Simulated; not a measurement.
System: InCl, net charge 0, singlet state. SMILES: [Cl][In]
Geometry: optimised at B3LYP-D3(BJ)/def2-TZVP.

Wanted: vertical triplet-singlet gap, E(triplet) - E(singlet), in eV. Conventions: no spin-orbit coupling; UHF or UKS for open shells; STO-3G and 3-21G all-electron and non-relativistic; def2 sets with scalar-relativistic core potentials past Kr; each state is the SCF solution reached for its charge and spin. First-principles rows: single points at B3LYP-D3(BJ) geometries. Levels can end on unlike triplets.

```
species            coefficient  E at B3LYP/STO-3G, Eh  E at B3LYP/def2-TZVPD, Eh
-----------------  -----------  ------------------------------  ----------------------------------
charge 0, triplet           +1                     -6139.95022                          -650.38639
charge 0, singlet           -1                     -6140.06546                          -650.51976
```

 1 Eh = 27.2114 eV.

Problem. Work the quantity out at each level.

Solution. 
- B3LYP/STO-3G: the sum of coefficient times E is 0.11524 Eh, or 3.136 eV. Result: 3.14 eV.
- B3LYP/def2-TZVPD: the sum of coefficient times E is 0.13337 Eh, or 3.629 eV. Result: 3.63 eV.
